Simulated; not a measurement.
Reaction (ligand exchange at a B–N bond): `CB(Cl)N=C=O` + ethanol → `CCOB(C)Cl` + `N=C=O`

Program: an electronic-structure code. Geometries: PBE0-D4/def2-TZVP. ΔE: electronic, gas phase. CCSD(T)/CBS is the MP2 limit (def2-TZVPP, def2-QZVPP) plus CCSD(T) − MP2 in def2-TZVPP, frozen cores. This one scheme is used for every species. DFT in def2-TZVPP. Each species was taken in one conformer, which may not be the lowest.

`CB(Cl)N=C=O`:

```xyz
9

C     0.681   -0.949   -0.921
B     0.373    0.139    0.144
Cl    1.707    0.994    0.931
N    -0.949    0.493    0.508
C    -1.689    1.170    1.169
O    -2.473    1.779    1.766
H     1.131   -0.475   -1.802
H    -0.209   -1.491   -1.241
H     1.427   -1.659   -0.554
```

`CCO`:

Cartesian coordinates in Å:
```
C -0.646 -0.281 -0.580
C 0.366 -0.173 0.539
O 1.339 0.824 0.305
H -1.351 -1.095 -0.389
H -0.148 -0.472 -1.533
H -1.226 0.642 -0.677
H 0.924 -1.108 0.636
H -0.145 -0.003 1.497
H 0.887 1.666 0.202
```

`CCOB(C)Cl`:

Cartesian coordinates in Å:
```
C 1.460 -0.011 1.591
C 0.020 -0.413 1.394
O -0.550 0.277 0.287
B -0.577 -0.160 -0.979
C -1.209 0.705 -2.111
Cl 0.116 -1.757 -1.396
H 1.546 1.070 1.720
H 1.865 -0.497 2.482
H 2.067 -0.310 0.734
H -0.584 -0.137 2.261
H -0.067 -1.492 1.242
H -2.016 0.158 -2.607
H -0.468 0.919 -2.887
H -1.603 1.649 -1.731
```

`N=C=O`:

```xyz
4

N     0.462   -0.002    0.611
C    -0.138   -0.228   -0.413
O    -0.635   -0.561   -1.408
H     0.312    0.790    1.210
```

```tsv
level	ΔE (kJ/mol)	difference from CCSD(T)/CBS
PBE0-D4	-37.8	5.5
ωB97M-V	-43.1	0.2
B2PLYP	-39.4	3.9
r2SCAN	-40.4	2.9
HF/def2-TZVPP	-33.9	9.4
MP2/def2-TZVPP	-41.0	2.3
HF/def2-QZVPP	-34.3	9.0
SCS-MP2/def2-QZVPP	-40.6	2.7
HF/CBS(def2)	-34.3	9.0
CCSD/CBS(def2)	-41.9	1.4
CCSD(T)/CBS	-43.3	0
```

Largest T1 diagnostic among the species: 0.018.

In def2-TZVPP, CCSD(T) changes the Hartree–Fock value by −9.6 kJ/mol (the triples alone add −1.4 kJ/mol) and MP2 changes it by −7.1 kJ/mol. The D4 term adds −4.4 kJ/mol with B3LYP and −2.6 kJ/mol with PBE0; it sums over pairs of atoms, weighted by their polarisabilities, and B3LYP, whose exchange is more repulsive, gets the larger term.

B3LYP here is the variant with VWN-RPA as its local correlation; programs differ in this.

CCSD(T)/CBS has its own doubt, a few kJ/mol and more with outer-core shells, so smaller differences from it don't rank the levels.

Wall times of runs on species here (4 to 14 atoms): PBE0-D4/def2-TZVPP single point (4 runs), 1.1 to 3.7 s each on 2 to 4 threads, plus one NVIDIA H100 GPU for one of the runs; B97M-V/def2-TZVPP single point (3 runs), 3.7 to 8 s each on 2 to 4 threads; MP2/def2-QZVPP single point (3 runs), 5.5 to 18 s each on 2 to 4 threads, plus one NVIDIA H100 GPU for one of the runs; CCSD(T)/def2-TZVPP single point (4 runs), 3.2 s to 2.4 min each on 2 to 4 threads, plus one NVIDIA H100 GPU for one of the runs; CCSD(T)/def2-QZVPP single point, 28 s on 2 threads; PBE0-D4/def2-TZVP vibrational analysis (3 runs), 16 s to 2.2 min each on 2 to 4 threads. They ran on AMD EPYC 7R13 or Arm Neoverse V1 (where recorded). Some hosts and some GPUs were shared, and the program was a development build.
